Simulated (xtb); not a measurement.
C2H5Si (SMILES [CH2][Si]C), doublet, geometry from GFN2-xTB. Base run: GFN1-xTB (xtb).

Here is a job for xtb.
```
$ xtb mol.xyz --gfn 1 --chrg 0 --uhf 1 --json

# file mol.xyz
8

C      1.61953144     0.05803377    -0.23682467
Si     0.02757061    -0.31501688     0.47248309
C     -1.50296767     0.33793466    -0.46954040
H      2.49596000    -0.47529916     0.10355807
H      1.84054048     1.09295016    -0.47418082
H     -1.25694284     1.27314064    -0.96834207
H     -1.81688614    -0.37491229    -1.22837557
H     -2.34804259     0.51854633     0.19076750
```

Each row names what was changed in the base input (with any setting that the change needs).

| change | ΔE vs base (eV) | SCF cycles | dipole (D) |
|---|---|---|---|
| base | 0.00 | 9 | 2.66 |
| charge = 1; multiplicity = 3 | 13.38 | 10 | - |
| charge = 1; multiplicity = 1 | 12.13 | 12 | - |
| charge = 0; multiplicity = 4 | 3.83 | 9 | 1.39 |
| charge = 2; multiplicity = 2 | 32.03 | 13 | - |
| charge = 0; multiplicity = 6 | 11.72 | 12 | 1.88 |

All states are at the same geometry, so the differences are vertical. In GFN-xTB differences between charges lack an empirical shift and aren't ionisation energies, and spin states lack spin polarisation.
